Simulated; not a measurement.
## Cost against result

Saddle point of C$_{2}$H$_{8}$AlFS, closed shell (C₂H₆AlF ([CH3][Al]([CH3])[F]) + H₂S → C₂H₇AlS ([CH3][Al]([CH3])[SH]) + HF (still joined by a long Al–F bond); bonds formed: F2–H5; dative contacts that become bonds: Al1–S6; bonds broken: H5–S6; bonds weakened to dative contacts: Al1–F2), PBE0-D4/def2-TZVP structure:

| atom | x (Å) | y (Å) | z (Å) |
| --- | --- | --- | --- |
| Al1 | 0.0548 | -0.0076 | 0.0918 |
| F2 | 1.2499 | 1.4565 | 0.5364 |
| C3 | -0.5164 | 0.2415 | -1.7523 |
| C4 | 0.8141 | -1.6134 | 0.8822 |
| H5 | 0.4298 | 1.7298 | 1.1606 |
| S6 | -1.2130 | 1.2111 | 1.6459 |
| H7 | 0.2102 | -0.1753 | -2.4567 |
| H8 | -0.6498 | 1.2971 | -2.0052 |
| H9 | -1.4697 | -0.2624 | -1.9406 |
| H10 | 0.0957 | -2.4388 | 0.8646 |
| H11 | 1.1097 | -1.4610 | 1.9238 |
| H12 | 1.7006 | -1.9478 | 0.3342 |
| H13 | -1.8161 | 1.9703 | 0.7153 |

Barriers are electronic and count from the start structure reached by relaxing down the imaginary mode.

Program: an electronic-structure code. Basis: as named in each row. Cores are frozen in the correlated methods. B3LYP uses VWN-RPA correlation. Extrapolation: Hartree–Fock as exp(−7.88 √X), correlation as X^−2.97.

Times are rough, for one single point on 8 threads of a shared host (Arm Neoverse V1).

The estimate by CCSD(T) at an estimated basis limit (MP2 extrapolated from triple and quadruple zeta, plus CCSD(T) − MP2 in triple zeta) is 17.53 kcal/mol.

| method | basis | time (s) | barrier (kcal/mol) | method less estimate |
| --- | --- | --- | --- | --- |
| HF | STO-3G | under 1 | 9.90 | -7.64 |
| PBE-D4 | STO-3G | under 1 | -13.42 | -30.96 |
| SPW92 | def2-SVP | under 1 | 3.69 | -13.85 |
| B3LYP-D4 | 6-31G | under 1 | 11.86 | -5.68 |
| PBE-D4 | def2-SVP | under 1 | 8.82 | -8.71 |
| PBE0-D4 | def2-SVP | under 1 | 11.31 | -6.22 |
| SPW92 | def2-TZVPP | 1 | 7.30 | -10.23 |
| PBE-D4 | def2-TZVPP | 2 | 11.86 | -5.67 |
| BLYP-D4 | def2-TZVPP | 2 | 15.89 | -1.64 |
| B3LYP-D4 | def2-TZVPP | 2 | 17.13 | -0.40 |
| BHLYP-D4 | def2-TZVPP | 2 | 19.80 | 2.26 |
| PBE0-D4 | def2-TZVPP | 3 | 13.92 | -3.61 |
| CAM-B3LYP-D4 | def2-TZVPP | 3 | 17.46 | -0.08 |
| wB97M-V | def2-SVP | 3 | 13.39 | -4.15 |
| r2SCAN-D4 | def2-TZVPP | 4 | 14.10 | -3.44 |
| r2SCAN0-D4 | def2-TZVPP | 4 | 15.38 | -2.15 |
| RPA on PBE | def2-TZVPP | 4 | 18.25 | 0.72 |
| B2PLYP | def2-TZVPP | 4 | 17.39 | -0.14 |
| CCSD(T) | def2-SVP | 5 | 18.28 | 0.75 |
| PBE-QIDH | def2-TZVPP | 5 | 15.72 | -1.81 |
| wB97X-V | def2-TZVPP | 6 | 17.07 | -0.46 |
| wB97M-V | def2-TZVPP | 7 | 16.41 | -1.12 |
| B97M-V | def2-TZVPP | 8 | 17.29 | -0.25 |
| MP2 | def2-QZVPP | 20 | 16.37 | -1.17 |
| CCSD(T) | def2-TZVPP | 170 | 17.74 | 0.20 |

All methods are single points on the PBE0-D4 structures; a negative value means that the method puts the saddle structure below the start.

No T1 diagnostic of these runs exceeds 0.011.

Exchanges of this kind with a chalcogen hydride build sulfide and selenide films.

Labels in which every atom is bracketed show which atoms are joined, not bond orders.
